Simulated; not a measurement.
`O[SiH2]C=S` and `[SiH3]C=S` differ in one atom or group.

PBE0-D4/def2-TZVP geometries, multiplicity 1. Each molecule was computed in one conformer, which needn't be the lowest.

```csv
property,`O[SiH2]C=S`
size of the dipole moment (B3LYP/def2-TZVPP) / D,1.45
HOMO energy (PBE/def2-TZVPP) / eV,-5.69
HOMO energy (PBE0/def2-TZVPP) / eV,-6.89
"ideal-gas entropy at 298 K and 1 bar (rigid rotor, harmonic PBE0-D4/def2-TZVP) / J/(mol·K)",317
HOMO–LUMO gap (B3LYP/def2-TZVPP) / eV,3.47
HOMO–LUMO gap (ωB97M-V/def2-TZVPP) / eV,8.25
```

Problem. What does the change do to each property? (Best estimate.)

Solution. Computed: 
| property | `[SiH3]C=S` | shift |
| --- | --- | --- |
| size of the dipole moment (B3LYP/def2-TZVPP) / D | 1.50 | 0.05 |
| HOMO energy (PBE/def2-TZVPP) / eV | -5.28 | 0.41 |
| HOMO energy (PBE0/def2-TZVPP) / eV | -6.49 | 0.40 |
| ideal-gas entropy at 298 K and 1 bar (rigid rotor, harmonic PBE0-D4/def2-TZVP) / J/(mol·K) | 298 | -19 |
| HOMO–LUMO gap (B3LYP/def2-TZVPP) / eV | 3.28 | -0.19 |
| HOMO–LUMO gap (ωB97M-V/def2-TZVPP) / eV | 8.06 | -0.19 |

With PBE0 the HOMO rises by 0.40 eV and the LUMO rises by 0.21 eV, so the gap narrows by about 0.19 eV. PBE moves the HOMO by 0.41 eV and ωB97M-V by 0.38 eV. The zero-point energy changes by -18.8 kJ/mol with -3 modes. Dipoles are sizes alone; their direction can turn.

B3LYP here is the variant with VWN-RPA as its local correlation; programs differ in this.

Wall times of runs on species here (7 to 8 atoms): PBE0-D4/def2-TZVPP single point (2 runs), 2.4 to 3.6 s each; B97M-V/def2-TZVPP single point (2 runs), 8 to 12 s each; wB97M-V/def2-TZVPP single point (2 runs), 9 to 15 s each; PBE0-D4/def2-TZVP relaxation (2 runs), 33 to 46 s each; PBE0-D4/def2-TZVP vibrational analysis (2 runs), 59 s to 2.2 min each. They ran on 2 threads of Arm Neoverse V1. The hosts were shared with other jobs. The program was a development build.
